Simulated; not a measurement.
C₃InN₃ (`N#[C][In]([C]#N)[C]#N`) at its PBE0-D4/def2-TZVP geometry, where that method's forces vanish. The species carries charge 0 and has multiplicity 1. In takes the def2 core potential.

```xyz
7

N     1.1596   -1.1469    2.7932
C     0.7456   -0.7384    1.7983
In   -0.0005    0.0001   -0.0004
C    -1.7237   -0.8245   -0.8299
N    -2.6768   -1.2819   -1.2886
C     0.9770    1.5631   -0.9691
N     1.5188    2.4286   -1.5034
```

**Question.** What forces (eV/Å) does ωB97M-V/def2-TZVPP give on these atoms? (Estimate.)

**Answer.** Computed: 
```
N1  -0.093  0.091 -0.221
C2   0.095 -0.093  0.226
In3  0.000  0.000  0.000
C4  -0.217 -0.105 -0.104
N5   0.212  0.102  0.102
C6   0.124  0.197 -0.120
N7  -0.121 -0.193  0.118
```

Wall time of a run on this molecule: PBE0-D4/def2-TZVP vibrational analysis, 40 s. It ran on one NVIDIA H100 GPU, with 2 threads of AMD EPYC 7R13. Shared host and GPU; development build.
